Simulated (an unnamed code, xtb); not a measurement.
Molecule: sum formula AlH₂Cl (charge 0, singlet). SMILES: [AlH2][Cl]

Atoms: Al1, Cl2, H3, H4. Bonds: Al1-Cl2, Al1-H3, Al1-H4.

Optimised bond lengths (Å) and angles (degrees) at several levels: GFN-FF with xtb; GFN1-xTB with xtb; GFN2-xTB with xtb; SVWN5/def2-TZVP with the unnamed code; PBE/def2-TZVP with the unnamed code; PBE0/def2-TZVP with the unnamed code; wB97X-V/def2-TZVP with the unnamed code.

```
coordinate  GFN-FF  GFN1-xTB  GFN2-xTB  SVWN5/def2-TZVP  PBE/def2-TZVP  PBE0/def2-TZVP  wB97X-V/def2-TZVP
----------  ------  --------  --------  ---------------  -------------  --------------  -----------------
Al1-Cl2      2.177     2.080     2.014            2.089          2.112           2.098              2.097
Al1-H3       1.599     1.517     1.537            1.585          1.586           1.576              1.572
Cl2-Al1-H3   119.5     116.8     121.9            117.1          117.4           117.5              117.6
H3-Al1-H4    121.0     126.3     116.2            125.8          125.1           125.0              124.8
```
